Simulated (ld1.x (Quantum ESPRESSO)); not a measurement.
Pseudopotential generation for Os: ultrasoft, revPBE, scalar-relativistic.

Input for ld1.x (Quantum ESPRESSO) 7.5:

```
&input
   title='Os', zed=76., rel=1, dft='REVPBE', iswitch=3,
   config='[Xe] 4f14 5d6 6s1.5 6p0.5',
   nld=3, rlderiv=3.65, eminld=-3.0, emaxld=5.0, deld=0.02
 /
 &inputp
   pseudotype=3, tm=.true., lloc=-1, rcloc=2.90,
   nlcc=.true., new_core_ps=.true.,
   file_pseudopw='Os.UPF', file_wfcaegen='ae.wfc', file_wfcncgen='nc.wfc', file_beta='beta', file_chi='chi', file_wfcusgen='us.wfc'
 /
6
6S  1  0   1.50   0.00  2.50  2.90  0.0
6S  1  0   0.00  -0.10  2.50  2.90  0.0
6P  2  1   0.50   0.00  2.70  3.35  0.0
6P  2  1   0.00   0.35  2.70  3.35  0.0
5D  3  2   6.00   0.00  1.65  2.05  0.0
5D  3  2   0.00   0.05  1.65  2.05  0.0
 &test
   configts(1)='5d6 6s1.5 6p0.5'
 /
```

Command:

```bash
ld1.x < Os.in > Os.out
```

Resulting log (shortened: banner, matrices, multipoles, cross overlaps and the repeated all-electron block are left out):

```
Program LD1 v.7.5
     --------------------------- All-electron run ----------------------------

     Os
     scalar relativistic calculation

     atomic number is 76.00
     dft =REVPBE   lsd =0 sic =0 latt =0  beta=0.20 tr2=1.0E-14
     Exchange-correlation= REVPBE
                           (   1   4   4   4   0   0   0)
     mesh =1275 r(mesh) =  98.91557 a.u. xmin = -7.00 dx = 0.01250
     1 Ry =  13.60569312 eV, c = 137.03599908

     n l     nl                  e(Ry)          e(Ha)          e(eV)
     1 0     1S 1( 2.00)     -5430.3456     -2715.1728    -73883.6158
     2 0     2S 1( 2.00)      -945.7939      -472.8969    -12868.1811
     2 1     2P 1( 6.00)      -823.4066      -411.7033    -11203.0171
     3 0     3S 1( 2.00)      -220.1544      -110.0772     -2995.3539
     3 1     3P 1( 6.00)      -184.2264       -92.1132     -2506.5279
     4 0     4S 1( 2.00)       -46.5171       -23.2585      -632.8973
     4 1     4P 1( 6.00)       -34.7364       -17.3682      -472.6130
     3 2     3D 1(10.00)      -144.1408       -72.0704     -1961.1354
     5 0     5S 1( 2.00)        -6.7941        -3.3970       -92.4378
     5 1     5P 1( 6.00)        -3.8032        -1.9016       -51.7451
     4 2     4D 1(10.00)       -20.1217       -10.0608      -273.7695
     4 3     4F 1(14.00)        -3.8850        -1.9425       -52.8578
     5 2     5D 1( 6.00)        -0.5210        -0.2605        -7.0889
     6 0     6S 1( 1.50)        -0.4946        -0.2473        -6.7291
     6 1     6P 1( 0.50)        -0.1228        -0.0614        -1.6705

     final scf error:  7.2E-15 reached in  29 iterations

     Etot =  -34508.264153 Ry,  -17254.132076 Ha, -469508.852271 eV

     Ekin =   38258.005447 Ry,   19129.002723 Ha,  520526.681609 eV
     Encl =  -85528.369838 Ry,  -42764.184919 Ha,-1163672.753326 eV
     Eh   =   13439.081913 Ry,    6719.540957 Ha,  182848.024368 eV
     Exc  =    -676.981675 Ry,    -338.490838 Ha,   -9210.804923 eV

     normalization and overlap integrals

     s(1S/1S) =  1.000000  <r> =   0.0177  <r2> =    0.0004  r(max) =   0.0110
     s(2S/2S) =  1.000000  <r> =   0.0749  <r2> =    0.0066  r(max) =   0.0636
     s(2P/2P) =  1.000000  <r> =   0.0673  <r2> =    0.0055  r(max) =   0.0520
     s(3S/3S) =  1.000000  <r> =   0.1939  <r2> =    0.0430  r(max) =   0.1794
     s(3P/3P) =  1.000000  <r> =   0.1945  <r2> =    0.0439  r(max) =   0.1772
     s(4S/4S) =  1.000000  <r> =   0.4318  <r2> =    0.2104  r(max) =   0.4042
     s(4P/4P) =  1.000000  <r> =   0.4594  <r2> =    0.2400  r(max) =   0.4250
     s(3D/3D) =  1.000000  <r> =   0.1762  <r2> =    0.0364  r(max) =   0.1450
     s(5S/5S) =  1.000000  <r> =   1.0061  <r2> =    1.1366  r(max) =   0.9110
     s(5P/5P) =  1.000000  <r> =   1.1695  <r2> =    1.5494  r(max) =   1.0323
     s(4D/4D) =  1.000000  <r> =   0.4890  <r2> =    0.2767  r(max) =   0.4357
     s(4F/4F) =  1.000000  <r> =   0.5566  <r2> =    0.3822  r(max) =   0.4042
     s(5D/5D) =  1.000000  <r> =   1.7977  <r2> =    3.8967  r(max) =   1.3590
     s(6S/6S) =  1.000000  <r> =   2.9392  <r2> =    9.8849  r(max) =   2.4455
     s(6P/6P) =  1.000000  <r> =   4.6397  <r2> =   25.7103  r(max) =   3.4704

     ------------------------ End of All-electron run ------------------------

     --------------------- Generating US pseudopotential ---------------------

      Generating local potential from pseudized AE potential:
      Matching radius rcloc =   2.9000

      Local pseudo, rcloc= 2.913 Estimated cut-off energy=     2.92 Ry

      Computing core charge for nlcc:

       r > 1.31 : true rho core
      Core charge pseudized with two Bessel functions
      Integrated core pseudo-charge :  17.33

      Wfc   6S  rcut= 2.507  Using Troullier-Martins method
      Wfc-us  6S rcutus= 2.913  Estimated cut-off energy=     5.56 Ry

      Wfc   6S  rcut= 2.507  Using Troullier-Martins method
      Wfc-us  6S rcutus= 2.913  Estimated cut-off energy=     6.40 Ry

      Wfc   6P  rcut= 2.703  Using Troullier-Martins method
      Wfc-us  6P rcutus= 3.385  Estimated cut-off energy=     6.50 Ry

      Wfc   6P  rcut= 2.703  Using Troullier-Martins method
      Wfc-us  6P rcutus= 3.385  Estimated cut-off energy=     7.41 Ry

      Wfc   5D  rcut= 1.639  Using Troullier-Martins method
      Wfc-us  5D rcutus= 2.053  Estimated cut-off energy=    27.50 Ry

      Wfc   5D  rcut= 1.639  Using Troullier-Martins method
      Wfc-us  5D rcutus= 2.053  Estimated cut-off energy=    30.40 Ry

     ------------------- End of pseudopotential generation -------------------

     Computing logarithmic derivative in   3.67126
     Computing logarithmic derivative in   3.67126
     Computing the partial wave expansion
     R is outside the sphere for l=    0 j= 0.00
     R is outside the sphere for l=    0 j= 0.00
     R is outside the sphere for l=    1 j= 0.00
     R is outside the sphere for l=    1 j= 0.00
     R is outside the sphere for l=    2 j= 0.00
     R is outside the sphere for l=    2 j= 0.00

     ---------------------- Testing the pseudopotential ----------------------

     Os
     scalar relativistic calculation

     atomic number is 76.00   valence charge is  8.00
     dft =REVPBE   lsd =0 sic =0 latt =0  beta=0.20 tr2=1.0E-14
     mesh =1275 r(mesh) =  98.91557 xmin = -7.00 dx = 0.01250

     n l     nl             e AE (Ry)        e PS (Ry)    De AE-PS (Ry)
     3 2     5D   1( 6.00)       -0.52102       -0.52102        0.00000
     1 0     6S   1( 1.50)       -0.49458       -0.49458        0.00000
     2 1     6P   1( 0.50)       -0.12278       -0.12278        0.00000

     eps = 5.4E-16  iter =  3

     Etot =  -34508.264153 Ry,  -17254.132076 Ha, -469508.852271 eV
     Etotps =   -64.484230 Ry,     -32.242115 Ha,    -877.352644 eV

     Ekin =      19.536167 Ry,       9.768083 Ha,     265.803089 eV
     Encl =     -60.848911 Ry,     -30.424456 Ha,    -827.891616 eV
     Ehrt =      27.282755 Ry,      13.641377 Ha,     371.200791 eV
     Ecxc =     -42.769227 Ry,     -21.384614 Ha,    -581.904982 eV
     (Ecc =     -34.206572 Ry,     -17.103286 Ha,    -465.404118 eV)
     Epseu=      -7.685013 Ry,      -3.842506 Ha,    -104.559925 eV

     ---------------------- End of pseudopotential test ----------------------
```

Generation and configuration tests took about 2.4 s on one core of a shared server CPU.

Transferability test of the new file with ld1.x, input:

```
&input
   title='Os', zed=76., rel=1, dft='REVPBE', iswitch=2,
   config='[Xe] 4f14 5d6 6s1.5 6p0.5'
 /
 &test
   file_pseudo='Os.UPF', nconf=8,
   configts(1)='5d6 6s1.5 6p0.5',
   configts(2)='5d6 6s2 6p0',
   configts(3)='5d6 6s1 6p0',
   configts(4)='5d6 6s0 6p0',
   configts(5)='5d5 6s2 6p1',
   configts(6)='5d6 6s0 6p2',
   configts(7)='5d7 6s1 6p0',
   configts(8)='5d7 6s0 6p0'
 /
```

```bash
ld1.x < Os.test.in > Os.test.out
```

Pseudopotential blocks of its output, shortened (energy terms left out):

```
     ---------------------- Testing the pseudopotential ----------------------

     n l     nl             e AE (Ry)        e PS (Ry)    De AE-PS (Ry)
     3 2     5D   1( 6.00)       -0.52102       -0.52102        0.00000
     1 0     6S   1( 1.50)       -0.49458       -0.49458        0.00000
     2 1     6P   1( 0.50)       -0.12278       -0.12278        0.00000

     eps = 5.4E-16  iter =  3

     Etot =  -34508.264153 Ry,  -17254.132076 Ha, -469508.852271 eV
     Etotps =   -64.484230 Ry,     -32.242115 Ha,    -877.352644 eV

     ---------------------- End of pseudopotential test ----------------------

          ---------------------- Testing the pseudopotential ----------------------

     n l     nl             e AE (Ry)        e PS (Ry)    De AE-PS (Ry)
     3 2     5D   1( 6.00)       -0.45587       -0.45594        0.00008
     1 0     6S   1( 2.00)       -0.44655       -0.44625       -0.00029
     2 1     6P   1( 0.00)       -0.09052       -0.09049       -0.00003

     eps = 4.9E-15  iter =  9

     Etot =  -34508.445903 Ry,  -17254.222952 Ha, -469511.325114 eV
     Etotps =   -64.665975 Ry,     -32.332988 Ha,    -879.825412 eV
     dEtot_ae =      -0.181751 Ry
     dEtot_ps =      -0.181745 Ry,   Delta E=      -0.000005 Ry

     ---------------------- End of pseudopotential test ----------------------

          ---------------------- Testing the pseudopotential ----------------------

     n l     nl             e AE (Ry)        e PS (Ry)    De AE-PS (Ry)
     3 2     5D   1( 6.00)       -1.03418       -1.03243       -0.00176
     1 0     6S   1( 1.00)       -0.95773       -0.95901        0.00128
     2 1     6P   1( 0.00)       -0.51573       -0.51674        0.00101

     eps = 4.1E-16  iter =  9

     Etot =  -34507.748560 Ry,  -17253.874280 Ha, -469501.837269 eV
     Etotps =   -63.967965 Ry,     -31.983982 Ha,    -870.328495 eV
     dEtot_ae =       0.515593 Ry
     dEtot_ps =       0.516265 Ry,   Delta E=      -0.000672 Ry

     ---------------------- End of pseudopotential test ----------------------

          ---------------------- Testing the pseudopotential ----------------------

     n l     nl             e AE (Ry)        e PS (Ry)    De AE-PS (Ry)
     3 2     5D   1( 6.00)       -1.67821       -1.67485       -0.00336
     1 0     6S   1( 0.00)       -1.51698       -1.52101        0.00402
     2 1     6P   1( 0.00)       -1.00335       -1.00647        0.00312

     eps = 9.2E-15  iter = 10

     Etot =  -34506.515361 Ry,  -17253.257680 Ha, -469485.058742 eV
     Etotps =   -62.731794 Ry,     -31.365897 Ha,    -853.509533 eV
     dEtot_ae =       1.748792 Ry
     dEtot_ps =       1.752436 Ry,   Delta E=      -0.003644 Ry

     ---------------------- End of pseudopotential test ----------------------

          ---------------------- Testing the pseudopotential ----------------------

     n l     nl             e AE (Ry)        e PS (Ry)    De AE-PS (Ry)
     3 2     5D   1( 5.00)       -0.70626       -0.71759        0.01133  !
     1 0     6S   1( 2.00)       -0.59129       -0.59042       -0.00086
     2 1     6P   1( 1.00)       -0.17261       -0.17093       -0.00167

     eps = 5.5E-15  iter = 11

     Etot =  -34507.996259 Ry,  -17253.998130 Ha, -469505.207390 eV
     Etotps =   -64.210790 Ry,     -32.105395 Ha,    -873.632299 eV
     dEtot_ae =       0.267894 Ry
     dEtot_ps =       0.273440 Ry,   Delta E=      -0.005546 Ry

     ---------------------- End of pseudopotential test ----------------------

          ---------------------- Testing the pseudopotential ----------------------

     n l     nl             e AE (Ry)        e PS (Ry)    De AE-PS (Ry)
     3 2     5D   1( 6.00)       -0.68362       -0.68429        0.00067
     1 0     6S   1( 0.00)       -0.60773       -0.60878        0.00105
     2 1     6P   1( 2.00)       -0.20221       -0.20225        0.00005

     eps = 4.8E-15  iter = 18

     Etot =  -34507.679116 Ry,  -17253.839558 Ha, -469500.892440 eV
     Etotps =   -63.898327 Ry,     -31.949164 Ha,    -869.381029 eV
     dEtot_ae =       0.585037 Ry
     dEtot_ps =       0.585903 Ry,   Delta E=      -0.000866 Ry

     ---------------------- End of pseudopotential test ----------------------
```

The test run then stopped with an error in chargeps: “negative rho”.
